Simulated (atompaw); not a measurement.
**Scattering properties, PAW (atompaw) potential for Zn (Z = 30)**

zinc, PAW, made with atompaw 4.2.0.5 (PBEsol, scalar-relativistic). Core [Ar], reference 3d10 4s0.5 4p0 (charge +1.5). Waves: 4s (bound): rc 2.50 bohr; 4s channel at 3.3 Ry: rc 2.50 bohr; 4p (bound, empty): rc 2.50 bohr; 4p channel at 4.1 Ry: rc 2.50 bohr; 3d (bound): rc 0.75 bohr; 3d channel at 0.05 Ry: rc 0.75 bohr. Local part: bessel scheme, radius 2.35 bohr. Core correction: smooth core density matched at 2.10 bohr. Augmentation charge: besselshape compensation charge, radius 2.50 bohr; PAW radius 2.50 bohr; waves and projectors: custom rrkj gramschmidtortho.

The phase is arctan(r·u′/u) with u = r·R(r), unwrapped; energies in Ry, scanned from -4 to 5 Ry. A pole is an energy at which the radial function vanishes at the test radius. The pseudo phase is shifted by a multiple of π to meet the all-electron one at the reference energy, and phase errors are pseudo minus all-electron; the curves can meet again beyond the range given. Levels narrower than the energy grid can be missing from the lists of poles.

```tsv
channel	radius (bohr)	reference energy (Ry)	poles, all-electron	poles, pseudo	unbroken range about the reference energy with phases within 0.05 rad	phase error 1 Ry above the reference energy (rad)
s	2.51	-1.35	0.03	0.00	below 4.5	-0.004
p	2.51	-0.84	1.15	1.13	the whole range	-0.002
d	2.51	-1.85	-1.78, 3.17	-1.78, 3.26	the whole range	+0.000
```

Phases in the s channel:

| E (Ry) | all-electron | pseudo |
| --- | --- | --- |
| -4.00 | 1.297 | 1.292 |
| -3.52 | 1.258 | 1.253 |
| -3.04 | 1.197 | 1.191 |
| -2.56 | 1.084 | 1.078 |
| -2.08 | 0.810 | 0.802 |
| -1.60 | -0.121 | -0.124 |
| -1.12 | -1.113 | -1.114 |
| -0.64 | -1.411 | -1.414 |
| -0.16 | -1.537 | -1.542 |
| 0.32 | -1.613 | -1.619 |
| 0.80 | -1.672 | -1.678 |
| 1.28 | -1.728 | -1.735 |
| 1.76 | -1.793 | -1.800 |
| 2.24 | -1.882 | -1.889 |
| 2.72 | -2.033 | -2.038 |
| 3.20 | -2.366 | -2.366 |
| 3.68 | -3.194 | -3.210 |
| 4.16 | -4.000 | -4.044 |
| 4.64 | -4.317 | -4.370 |

Cost: the atompaw run behind this took 3.6 s (wall time) on one thread (processor not recorded).
